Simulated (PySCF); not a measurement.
C2H6Al2Cl4, singlet, at a GFN2-xTB geometry (such geometries of metal compounds can be far from the true shape).

Here is a job for PySCF.
```python
from pyscf import gto, scf, dft

mol = gto.Mole()
mol.atom = '''
    Al    1.283550   -0.004052   -0.042935
    Al   -1.283276    0.004306   -0.050425
    C     0.006880    1.757586   -0.396576
    H     0.871976    2.304267    0.019710
    H    -0.857052    2.309897    0.014665
    H     0.010706    1.969507   -1.471528
    Cl    1.905675   -0.011358    1.886968
    Cl    2.567162   -0.003927   -1.610954
    C    -0.004531   -1.755395   -0.406197
    H    -0.872040   -2.304326    0.002028
    H     0.856989   -2.309956    0.007073
    H    -0.002062   -1.961446   -1.482294
    Cl   -1.916688    0.001088    1.875815
    Cl   -2.557689    0.012760   -1.625907
'''
mol.basis = 'sto-3g'
mol.charge = 0
mol.spin = 0
mol.verbose = 3
mol.build()

mf = dft.RKS(mol)
mf.xc = 'scan'
mf.kernel()
```

**Question.** Predict the total energy from SCAN/STO-3G run with PySCF.

**Answer.** -4758.321747 Ry

**Question.** Give the HOMO-LUMO gap at the level SCAN/STO-3G.

**Answer.** 7.40 eV
